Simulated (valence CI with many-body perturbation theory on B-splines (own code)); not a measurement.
# Db⁷⁴⁺: electric-dipole lines

Computed by configuration interaction combined with many-body perturbation theory (CI+MBPT): three valence electrons over a frozen Dirac-Fock core [Ar] 3d10, a basis of 11 s, 11 p, 9 d, 7 f, 5 g, 2 h, 1 i functions for each j, with the one-electron correlation potential Σ1 (screened to all orders), the two-electron term Σ2, the three-electron term Σ3, Breit, model QED; selected single and double excitations, second order for the rest (own B-spline code, finite nucleus).

The last digits are not significant, and no measured levels were compared; by estimate large intervals hold to a few tenths of a per cent, small ones and those within an open d or f shell to about a per cent.

Lines 51 to 100 of 281 in falling wavelength, among levels below 156.19 Ry, chosen from the strongest by gf and those to the six lowest levels. Wavelengths and rates use the calculated energies. Electric multipoles are in the length gauge, E1 and E2 with the static RPA response of the core. Weak lines are less certain than strong ones. Lines between different terms over intervals too small for the method are left out, as are lines whose strength nearly cancels. The highest levels of a list are the least certain.

Levels are named by their leading jj configuration (3d3/2^4 stands for four electrons in 3d with j = 3/2), which in mixed levels can hold well under half, so a name can repeat and another be missing. Letters in brackets count levels of one name in rising energy.

| λ vac (nm) | Upper | Lower | A (s⁻¹) | S (a.u.) with core polarisation | S without |
| --- | --- | --- | --- | --- | --- |
| 5.997 | (4p1/2 4p3/2 4d5/2) J=7/2 [b] | (4s 4p3/2 4d5/2) J=7/2 [a] | 4.13e+10 | 3.52e-02 | 3.69e-02 |
| 5.996 | (4p1/2^2 4p3/2) J=3/2 | (4s 4p1/2 4p3/2) J=5/2 | 1.56e+11 | 6.63e-02 | 6.96e-02 |
| 5.989 | (4p1/2 4p3/2^2) J=3/2 | (4s 4p3/2^2) J=5/2 | 1.14e+11 | 4.84e-02 | 5.08e-02 |
| 5.957 | (4p1/2 4p3/2^2) J=5/2 | (4s 4p3/2^2) J=5/2 | 7.17e+10 | 4.49e-02 | 4.71e-02 |
| 5.896 | (4p1/2 4p3/2 4d5/2) J=9/2 | (4s 4p3/2 4d5/2) J=9/2 | 7.01e+10 | 7.09e-02 | 7.44e-02 |
| 5.889 | (4p1/2 4p3/2 4d3/2) J=5/2 [b] | (4s 4p3/2 4d3/2) J=7/2 | 1.19e+11 | 7.18e-02 | 7.54e-02 |
| 5.756 | (4p1/2 4p3/2 4d3/2) J=3/2 [b] | (4s 4p3/2 4d3/2) J=5/2 [a] | 7.58e+10 | 2.85e-02 | 2.99e-02 |
| 5.730 | (4p1/2^2 4d3/2) J=3/2 | (4s 4p1/2 4d3/2) J=3/2 [a] | 4.73e+10 | 1.76e-02 | 1.84e-02 |
| 5.596 | (4p1/2^2 4p3/2) J=3/2 | (4s 4p1/2 4p3/2) J=3/2 [a] | 4.08e+10 | 1.41e-02 | 1.48e-02 |
| 5.333 | (4s 4p1/2 4d3/2) J=3/2 [a] | (4s 4p1/2 4p3/2) J=3/2 [b] | 4.97e+10 | 1.49e-02 | 1.56e-02 |
| 5.023 | (4s 4p1/2 4d3/2) J=5/2 | (4s 4p1/2 4p3/2) J=3/2 [b] | 1.42e+10 | 5.33e-03 | 5.58e-03 |
| 4.974 | (4p1/2 4p3/2 4d3/2) J=5/2 [a] | (4p1/2 4p3/2^2) J=5/2 | 6.69e+10 | 2.44e-02 | 2.55e-02 |
| 4.943 | (4s 4p1/2 4d3/2) J=3/2 [a] | (4s 4p1/2 4p3/2) J=5/2 | 1.72e+10 | 4.10e-03 | 4.29e-03 |
| 4.761 | (4p1/2^2 4d3/2) J=3/2 | (4p1/2^2 4p3/2) J=3/2 | 8.86e+10 | 1.89e-02 | 1.97e-02 |
| 4.676 | (4s 4p1/2 4d3/2) J=5/2 | (4s 4p1/2 4p3/2) J=5/2 | 6.15e+10 | 1.86e-02 | 1.94e-02 |
| 4.668 | (4s 4p1/2 4d3/2) J=3/2 [a] | (4s 4p1/2 4p3/2) J=3/2 [a] | 1.65e+10 | 3.31e-03 | 3.44e-03 |
| 4.622 | (4s 4p1/2 4d3/2) J=1/2 | (4s 4p1/2 4p3/2) J=3/2 [b] | 5.54e+09 | 5.41e-04 | 5.58e-04 |
| 4.545 | (4s 4p1/2 4d3/2) J=3/2 [b] | (4s 4p1/2 4p3/2) J=3/2 [b] | 1.23e+10 | 2.29e-03 | 2.38e-03 |
| 4.429 | (4s 4p1/2 4d3/2) J=5/2 | (4s 4p1/2 4p3/2) J=3/2 [a] | 1.42e+09 | 3.65e-04 | 3.77e-04 |
| 4.428 | (4s^2 4d3/2) J=3/2 | (4s^2 4p3/2) J=3/2 | 3.41e+10 | 5.85e-03 | 6.07e-03 |
| 4.259 | (4s 4p1/2 4d3/2) J=3/2 [b] | (4s 4p1/2 4p3/2) J=5/2 | 7.31e+08 | 1.11e-04 | 1.13e-04 |
| 4.115 | (4s 4p1/2 4d3/2) J=1/2 | (4s 4p1/2 4p3/2) J=3/2 [a] | 1.78e+10 | 1.23e-03 | 1.28e-03 |
| 4.053 | (4s 4p1/2 4d3/2) J=3/2 [b] | (4s 4p1/2 4p3/2) J=3/2 [a] | 3.52e+10 | 4.62e-03 | 4.80e-03 |
| 3.901 | (4s 4p1/2 4f7/2) J=7/2 [b] | (4s 4p1/2 4d5/2) J=5/2 [b] | 4.92e+11 | 1.15e-01 | 1.20e-01 |
| 3.899 | (4s 4p1/2 4f7/2) J=5/2 | (4s 4p1/2 4d5/2) J=3/2 | 6.10e+11 | 1.07e-01 | 1.11e-01 |
| 3.869 | (4s 4p1/2 4f7/2) J=5/2 | (4s 4p1/2 4d5/2) J=5/2 [b] | 1.00e+11 | 1.72e-02 | 1.79e-02 |
| 3.854 | (4s^2 4f7/2) J=7/2 | (4s^2 4d5/2) J=5/2 | 6.30e+11 | 1.42e-01 | 1.48e-01 |
| 3.848 | (4p1/2^2 4f7/2) J=7/2 | (4p1/2^2 4d5/2) J=5/2 | 4.64e+11 | 1.04e-01 | 1.08e-01 |
| 3.844 | (4s 4p1/2 4f7/2) J=7/2 [a] | (4s 4p1/2 4d5/2) J=5/2 [a] | 5.61e+11 | 1.26e-01 | 1.30e-01 |
| 3.835 | (4s 4p1/2 4f7/2) J=9/2 | (4s 4p1/2 4d5/2) J=7/2 | 4.66e+11 | 1.30e-01 | 1.34e-01 |
| 3.788 | (4s 4p1/2 4f7/2) J=7/2 [b] | (4s 4p1/2 4d5/2) J=7/2 | 7.60e+10 | 1.63e-02 | 1.70e-02 |
| 3.357 | (4s 4p3/2 4d5/2) J=3/2 [a] | (4s 4p1/2 4f5/2) J=3/2 | 1.82e+11 | 1.36e-02 | 1.42e-02 |
| 3.339 | (4s 4p1/2 4d5/2) J=5/2 [a] | (4s 4p1/2 4p3/2) J=3/2 [b] | 1.72e+10 | 1.90e-03 | 1.98e-03 |
| 3.265 | (4s 4p3/2 4d5/2) J=3/2 [a] | (4s 4p3/2^2) J=3/2 | 4.20e+11 | 2.88e-02 | 3.00e-02 |
| 3.253 | (4s 4p3/2 4d5/2) J=3/2 [a] | (4s 4p3/2^2) J=1/2 | 1.88e+11 | 1.28e-02 | 1.33e-02 |
| 3.238 | (4p1/2 4p3/2 4d5/2) J=7/2 [b] | (4p1/2^2 4f5/2) J=5/2 | 9.05e+10 | 1.21e-02 | 1.26e-02 |
| 3.182 | (4p1/2 4p3/2 4d5/2) J=3/2 [a] | (4p1/2 4p3/2^2) J=3/2 | 8.18e+11 | 5.20e-02 | 5.41e-02 |
| 3.182 | (4s 4p1/2 4d5/2) J=5/2 [a] | (4s 4p1/2 4p3/2) J=5/2 | 4.80e+10 | 4.58e-03 | 4.77e-03 |
| 3.174 | (4p1/2 4p3/2 4d5/2) J=5/2 [a] | (4p1/2 4p3/2^2) J=5/2 | 7.52e+11 | 7.12e-02 | 7.41e-02 |
| 3.163 | (4s 4p1/2 4d5/2) J=3/2 | (4s 4p1/2 4p3/2) J=1/2 | 1.18e+12 | 7.37e-02 | 7.67e-02 |
| 3.159 | (4s 4p1/2 4d5/2) J=5/2 [b] | (4s 4p1/2 4p3/2) J=3/2 [b] | 1.15e+12 | 1.08e-01 | 1.12e-01 |
| 3.139 | (4s 4p1/2 4d5/2) J=3/2 | (4s 4p1/2 4p3/2) J=3/2 [b] | 3.46e+11 | 2.11e-02 | 2.20e-02 |
| 3.133 | (4s 4p3/2^2) J=3/2 | (4s 4p1/2 4d3/2) J=1/2 | 2.40e+11 | 1.46e-02 | 1.51e-02 |
| 3.122 | (4p1/2^2 4d5/2) J=5/2 | (4p1/2^2 4p3/2) J=3/2 | 1.28e+12 | 1.15e-01 | 1.19e-01 |
| 3.119 | (4p1/2 4p3/2 4d5/2) J=3/2 [b] | (4p1/2 4p3/2^2) J=1/2 | 1.31e+12 | 7.85e-02 | 8.16e-02 |
| 3.117 | (4p1/2 4p3/2 4d5/2) J=1/2 | (4p1/2 4p3/2^2) J=1/2 | 1.64e+12 | 4.91e-02 | 5.12e-02 |
| 3.114 | (4s 4p1/2 4f5/2) J=5/2 [b] | (4s 4p1/2 4d3/2) J=3/2 [b] | 7.42e+11 | 6.63e-02 | 6.90e-02 |
| 3.112 | (4s 4p3/2 4d5/2) J=5/2 [b] | (4s 4p1/2 4f5/2) J=3/2 | 9.11e+11 | 8.13e-02 | 8.47e-02 |
| 3.108 | (4s 4p3/2 4d5/2) J=1/2 | (4s 4p3/2^2) J=1/2 | 1.76e+12 | 5.22e-02 | 5.43e-02 |
| 3.107 | (4s 4p3/2 4d5/2) J=5/2 [a] | (4s 4p3/2^2) J=5/2 | 1.15e+12 | 1.02e-01 | 1.06e-01 |

Cost: the calculation behind this took 94 s of wall time on one thread of Arm Neoverse V2. The host was shared, so the time is rough.
